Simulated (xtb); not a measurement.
xtb input (GFN2-xTB):

```bash
xtb mol.xyz --gfn 2 --sp --chrg 1 --uhf 0
```
mol.xyz:
```
5

Sc     0.27481377    -0.10347922     0.27052579
O      0.94161406     0.30633831    -1.41932257
H      0.99024011     0.56062880    -2.33921172
O     -1.48255231    -0.10265176     0.88682468
H     -2.43382323    -0.01705759     0.91815310
```

Output:

```
           -------------------------------------------------
          |                Calculation Setup                |
           -------------------------------------------------

           -------------------------------------------------
          |                 G F N 2 - x T B                 |
           -------------------------------------------------

        Reference                      10.1021/acs.jctc.8b01176
      * Hamiltonian:
        H0-scaling (s, p, d)           1.850000    2.230000    2.230000
        zeta-weighting                 0.500000
      * Dispersion:
        s8                             2.700000
        a1                             0.520000
        a2                             5.000000
        s9                             5.000000
      * Repulsion:
        kExp                           1.500000    1.000000
        rExp                           1.000000
      * Coulomb:
        alpha                          2.000000
        third order                    shell-resolved
        anisotropic                    true
        a3                             3.000000
        a5                             4.000000
        cn-shift                       1.200000
        cn-exp                         4.000000
        max-rad                        5.000000

          ...................................................
          :                      SETUP                      :
          :.................................................:
          :  # basis functions                  20          :
          :  # atomic orbitals                  19          :
          :  # shells                            9          :
          :  # electrons                        16          :
          :  max. iterations                   250          :
          :  Hamiltonian                  GFN2-xTB          :
          :  restarted?                      false          :
          :  GBSA solvation                  false          :
          :  PC potential                    false          :
          :  electronic temp.          300.0000000     K    :
          :  accuracy                    1.0000000          :
          :  -> integral cutoff          0.2500000E+02      :
          :  -> integral neglect         0.1000000E-07      :
          :  -> SCF convergence          0.1000000E-05 Eh   :
          :  -> wf. convergence          0.1000000E-03 e    :
          :  Broyden damping             0.4000000          :
          :  net charge                          1          :
          :  unpaired electrons                  0          :
          ...................................................

 iter      E             dE          RMSdq      gap      omega  full diag
   1     -9.0978555 -0.909786E+01  0.168E+01    0.18       0.0  T
   2     -9.5514300 -0.453575E+00  0.108E+01    6.29       1.0  T
   3     -9.7504356 -0.199006E+00  0.950E+00    2.63       1.0  T
   4     -3.4038510  0.634658E+01  0.402E+01    0.01       1.0  T
   5     -9.7264317 -0.632258E+01  0.261E+00    1.59       1.0  T
   6     -9.7387363 -0.123047E-01  0.206E+00    3.36       1.0  T
   7     -9.7506675 -0.119312E-01  0.145E+00    2.92       1.0  T
   8     -9.7496039  0.106360E-02  0.139E+00    2.98       1.0  T
   9     -9.7522336 -0.262965E-02  0.111E+00    2.83       1.0  T
  10     -9.7522299  0.368239E-05  0.105E+00    2.83       1.0  T
  11     -9.7544890 -0.225909E-02  0.524E-01    2.63       1.0  T
  12     -9.7549277 -0.438693E-03  0.303E-01    2.55       1.0  T
  13     -9.7551078 -0.180115E-03  0.956E-02    2.48       1.0  T
  14     -9.7551155 -0.771273E-05  0.301E-02    2.44       1.5  T
  15     -9.7551112  0.429937E-05  0.529E-02    2.44       1.0  T
  16     -9.7551192 -0.800715E-05  0.200E-02    2.45       2.2  T
  17     -9.7551201 -0.892339E-06  0.482E-03    2.46       9.3  T
  18     -9.7551201 -0.235394E-07  0.369E-04    2.46     121.3  T
  19     -9.7551201  0.637557E-08  0.138E-03    2.46      32.4  T
  20     -9.7551201 -0.616211E-08  0.315E-04    2.46     142.2  T

   *** convergence criteria satisfied after 20 iterations ***

         #    Occupation            Energy/Eh            Energy/eV
      -------------------------------------------------------------
         1        2.0000           -0.9193890             -25.0178
         2        2.0000           -0.9185660             -24.9955
         3        2.0000           -0.7844900             -21.3471
         4        2.0000           -0.7499798             -20.4080
         5        2.0000           -0.6892247             -18.7548
         6        2.0000           -0.6787777             -18.4705
         7        2.0000           -0.6577918             -17.8994
         8        2.0000           -0.6554946             -17.8369 (HOMO)
         9                         -0.5652387             -15.3809 (LUMO)
        10                         -0.5443861             -14.8135
        11                         -0.5436495             -14.7935
        12                         -0.5435439             -14.7906
        13                         -0.5374656             -14.6252
       ...                                ...                  ...
        19                          0.2554548               6.9513
      -------------------------------------------------------------
                  HL-Gap            0.0902559 Eh            2.4560 eV
             Fermi-level           -0.6103666 Eh          -16.6089 eV

 SCC (total)                   0 d,  0 h,  0 min,  0.008 sec
 SCC setup                      ...        0 min,  0.000 sec (  2.247%)
 Dispersion                     ...        0 min,  0.000 sec (  0.742%)
 classical contributions        ...        0 min,  0.000 sec (  1.297%)
 integral evaluation            ...        0 min,  0.001 sec ( 11.252%)
 iterations                     ...        0 min,  0.005 sec ( 62.385%)
 molecular gradient             ...        0 min,  0.002 sec ( 19.496%)
 printout                       ...        0 min,  0.000 sec (  2.315%)

         :::::::::::::::::::::::::::::::::::::::::::::::::::::
         ::                     SUMMARY                     ::
         :::::::::::::::::::::::::::::::::::::::::::::::::::::
         :: total energy              -9.703554559287 Eh    ::
         :: gradient norm              0.061476004786 Eh/a0 ::
         :: HOMO-LUMO gap              2.455987297606 eV    ::
         ::.................................................::
         :: SCC energy                -9.755120213905 Eh    ::
         :: -> isotropic ES            0.214560365170 Eh    ::
         :: -> anisotropic ES         -0.001632971095 Eh    ::
         :: -> anisotropic XC         -0.017532993468 Eh    ::
         :: -> dispersion             -0.001359329747 Eh    ::
         :: repulsion energy           0.051565654618 Eh    ::
         :: add. restraining           0.000000000000 Eh    ::
         :: total charge               1.000000000000 e     ::
         :::::::::::::::::::::::::::::::::::::::::::::::::::::

           -------------------------------------------------
          |                Property Printout                |
           -------------------------------------------------

    * Orbital Energies and Occupations

         #    Occupation            Energy/Eh            Energy/eV
      -------------------------------------------------------------
         1        2.0000           -0.9193890             -25.0178
         2        2.0000           -0.9185660             -24.9955
         3        2.0000           -0.7844900             -21.3471
         4        2.0000           -0.7499798             -20.4080
         5        2.0000           -0.6892247             -18.7548
         6        2.0000           -0.6787777             -18.4705
Note: The following floating-point exceptions are signalling: IEEE_UNDERFLOW_FLAG IEEE_DENORMAL
normal termination of xtb
         7        2.0000           -0.6577918             -17.8994
         8        2.0000           -0.6554946             -17.8369 (HOMO)
         9                         -0.5652387             -15.3809 (LUMO)
        10                         -0.5443861             -14.8135
        11                         -0.5436495             -14.7935
        12                         -0.5435439             -14.7906
        13                         -0.5374656             -14.6252
        14                         -0.4910378             -13.3618
        15                         -0.3207613              -8.7284
        16                         -0.2404146              -6.5420
        17                         -0.1651855              -4.4949
        18                          0.1192404               3.2447
        19                          0.2554548               6.9513
      -------------------------------------------------------------
                  HL-Gap            0.0902559 Eh            2.4560 eV
             Fermi-level           -0.6103666 Eh          -16.6089 eV

     #   Z          covCN         q      C6AA      α(0)
     1  21 Sc       1.414     1.071   261.557    34.360
     2   8 O        1.511    -0.456    22.080     6.337
     3   1 H        0.808     0.420     0.448     1.052
     4   8 O        1.511    -0.456    22.080     6.337
     5   1 H        0.808     0.420     0.448     1.052

 Mol. C6AA /au·bohr⁶  :        690.661418
 Mol. C8AA /au·bohr⁸  :      52138.849280
 Mol. α(0) /au        :         49.137006

Wiberg/Mayer (AO) data.
largest (>0.10) Wiberg bond orders for each atom

 ---------------------------------------------------------------------------
     #   Z sym  total        # sym  WBO       # sym  WBO       # sym  WBO
 ---------------------------------------------------------------------------
     1  21 Sc   2.869 --     2 O    1.400     4 O    1.400
     2   8 O    2.285 --     1 Sc   1.400     3 H    0.780
     3   1 H    0.823 --     2 O    0.780
     4   8 O    2.285 --     1 Sc   1.400     5 H    0.780
     5   1 H    0.823 --     4 O    0.780
 ---------------------------------------------------------------------------

Topologies differ in total number of bonds
Writing topology from bond orders to xtbtopo.mol

molecular dipole:
                 x           y           z       tot (Debye)
 q only:       -0.125       0.047      -0.123
   full:        0.553      -0.208       0.544       2.041
molecular quadrupole (traceless):
                xx          xy          yy          xz          yz          zz
 q only:        2.860       0.105      -5.073      -3.349      -1.865       2.213
  q+dip:        3.469      -0.347      -6.197      -2.433      -2.479       2.728
   full:        2.145      -0.822      -3.889       0.583      -1.811       1.744

           -------------------------------------------------
          | TOTAL ENERGY               -9.703554559287 Eh   |
          | GRADIENT NORM               0.061476004786 Eh/α |
          | HOMO-LUMO GAP               2.455987297606 eV   |
           -------------------------------------------------

------------------------------------------------------------------------
------------------------------------------------------------------------
 total:
 SCF:
```

This state (charge 1, singlet) is run at the relaxed geometry of the species with charge 0 and multiplicity 2.
